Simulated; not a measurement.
Program: an electronic-structure code.

input.yaml

```yaml
crystal:
  periodic: [false, false, false]
  atoms:
    - { symbol: Si, position_ang: [0.316586, 0.0, 0.106818] }
    - { symbol: Cl, position_ang: [0.642906, 0.0, 2.127697] }
    - { symbol: H, position_ang: [1.587334, 0.0, -0.657394] }
    - { symbol: F, position_ang: [-0.558713, 1.305681, -0.282861] }
    - { symbol: F, position_ang: [-0.558713, -1.305681, -0.282861] }
basis:
  gaussian: { orbitals: def2-SVP }
hamiltonian:
  xc: pbe
neb:
  order_check: false
  images: 7
  f_tol: 0.05
  max_iterations: 8
  final_atoms:
    - { symbol: Si, position_ang: [-0.32620526, 0.00015324, -0.85719909] }
    - { symbol: Cl, position_ang: [1.5716003, 0.00019439, 1.6050584] }
    - { symbol: H, position_ang: [2.57638672, -0.00028839, 0.78226319] }
    - { symbol: F, position_ang: [-1.19628706, 1.26646136, -0.25911808] }
    - { symbol: F, position_ang: [-1.19609469, -1.26652061, -0.25960542] }
  initial_path:
    images:
      - { positions_ang: [[0.316586, 0.0, 0.106818], [0.642906, 0.0, 2.127697], [1.587334, 0.0, -0.657394], [-0.558713, 1.305681, -0.282861], [-0.558713, -1.305681, -0.282861]] }
      - { positions_ang: [[0.23747741, 0.0, 0.08005991], [0.79967656, 0.0, 2.08410716], [1.60449123, 0.0, -0.46333891], [-0.6061226, 1.30361075, -0.34471458], [-0.6061226, -1.30361075, -0.34471458]] }
      - { positions_ang: [[0.15836882, 0.0, 0.05330183], [0.95644713, 0.0, 2.04051733], [1.62164846, 0.0, -0.26928383], [-0.6535322, 1.3015405, -0.40656816], [-0.6535322, -1.3015405, -0.40656816]] }
      - { positions_ang: [[0.07926023, 0.0, 0.02654374], [1.11321769, 0.0, 1.99692749], [1.63880569, 0.0, -0.07522874], [-0.70094181, 1.29947025, -0.46842175], [-0.70094181, -1.29947025, -0.46842175]] }
      - { positions_ang: [[0.00015164, 0.0, -0.00021435], [1.26998826, 0.0, 1.95333766], [1.65596291, 0.0, 0.11882634], [-0.74835141, 1.2974, -0.53027533], [-0.74835141, -1.2974, -0.53027533]] }
      - { positions_ang: [[-0.08143758, 3.831e-05, -0.21446053], [1.34539127, 4.86e-05, 1.86626784], [1.88606886, -7.21e-05, 0.28468555], [-0.86033532, 1.28966534, -0.46248601], [-0.86028723, -1.28968015, -0.46260785]] }
      - { positions_ang: [[-0.16302681, 7.662e-05, -0.42870672], [1.42079428, 9.72e-05, 1.77919803], [2.11617482, -0.00014419, 0.45054477], [-0.97231923, 1.28193068, -0.3946967], [-0.97222305, -1.2819603, -0.39494038]] }
      - { positions_ang: [[-0.24461604, 0.00011493, -0.6429529], [1.49619729, 0.00014579, 1.69212821], [2.34628077, -0.00021629, 0.61640398], [-1.08430315, 1.27419602, -0.32690739], [-1.08415887, -1.27424046, -0.3272729]] }
      - { positions_ang: [[-0.32620526, 0.00015324, -0.85719909], [1.5716003, 0.00019439, 1.6050584], [2.57638672, -0.00028839, 0.78226319], [-1.19628706, 1.26646136, -0.25911808], [-1.19609469, -1.26652061, -0.25960542]] }
  n_images: 5
```

Launched with:

```bash
$ dft run input.yaml --threads 1 --pin off --max-ram 2048MiB --backend cpu --events-out ev --progress --plain --runs-dir out
```

**Question.** What happens when this is run?

**Answer.** The program refused the input.

```
Error: YAML parse error: error: line 35 column 3: unknown field `n_images`, expected one of images, spring, climbing, order_check, relax_end_points, f_tol, exx_force_gate, max_iterations, max_displacement, density_extrapolation, optimiser, initial_path, freeze_fraction, magnetization_jump, magnetization_bend, levels_near_fermi, parallel_images, constraints, final_atoms
  --> <input>:35:3
   |
33 |       - { positions_ang: [[-0.24461604, 0.00011493, -0.6429529], [1…
34 |       - { positions_ang: [[-0.32620526, 0.00015324, -0.85719909], […
35 |   n_images: 5
   |   ^ unknown field `n_images`, expected one of images, spring, climbing, order_check, relax_end_points, f_tol, exx_force_gate, max_iterations, max_displacement, density_extrapolation, optimiser, initial_path, freeze_fraction, magnetization_jump, magnetization_bend, levels_near_fermi, parallel_images, constraints, final_atoms
```

Time and hardware: the PBE/def2-SVP path search behind this (5 atoms in its input) lasted 0.05 s of wall time on one thread of AMD EPYC 7R43 (Zen 3). The host was shared, so the time is rough. The program was a development build.
